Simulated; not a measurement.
The numbers below are computed, except where a source is named.
All-electron atom: the berkelium ion Bk48+ in [Kr] 4d10 4f3.

Code: a radial shooting solver on a logarithmic mesh with Libxc functionals. Model: scalar-relativistic Kohn-Sham, SCAN, spin-polarised, spherical densities, finite nucleus; open shells are filled with parallel spins first (spin-orbit coupling, left out, can overturn this in heavy ions); meta-GGA in the generalised Kohn-Sham scheme; Fermi nuclear charge, rms radius 5.82 fm (estimated from 0.836 A^(1/3) + 0.57 fm).

Energy parts (hartree):
| part | energy |
|---|---|
| total | -30541.2673 |
| kinetic | 37022.5727 |
| electron-nucleus | -74003.2405 |
| Hartree | 6868.5088 |
| exchange-correlation | -429.1084 |

Orbitals (lengths in bohr, moments of r in powers of bohr; r(max) is where P^2 peaks):
orbital,occ.,eigenvalue (hartree),r(max)
1s down,1,-4939.619,0.007358
1s up,1,-4939.618,0.007358
2s up,1,-1010.024,0.04440
2s down,1,-1010.008,0.04440
2p up,3,-837.8485,0.03856
2p down,3,-837.8343,0.03856
3s up,1,-319.3481,0.1258
3s down,1,-319.1062,0.1258
3p up,3,-271.7583,0.1298
3p down,3,-271.4807,0.1297
3d up,5,-234.0794,0.1065
3d down,5,-233.8522,0.1064
4s up,1,-136.3132,0.2728
4s down,1,-135.9495,0.2729
4p up,3,-119.6109,0.2906
4p down,3,-119.2812,0.2908
4d up,5,-104.7232,0.2882
4d down,5,-104.3769,0.2884
4f up,3,-91.01634,0.2384

The highest occupied level is 4f up at -2476.7 eV. The density falls to 0.001 e/bohr^3 at r = 0.87 bohr. The spin density at the nucleus is -103.7 e/bohr^3 (1s 0.0, 2s -34.7, 3s -300.4, 4s 231.5). Summed over all electrons, <r^2> = 2.472 bohr^2, which gives a Langevin (diamagnetic) susceptibility term of -1.96 x 10^-6 cm^3/mol. Spin moment in Bohr magnetons: 3. The electron density at the nucleus is 1.053e+07 e/bohr^3 (large components only).

Empty levels of this run are not shown, since the potential may be unsettled where no density lies.

Run time: the calculation behind this took 0.2 s of wall time on one thread (processor not recorded).
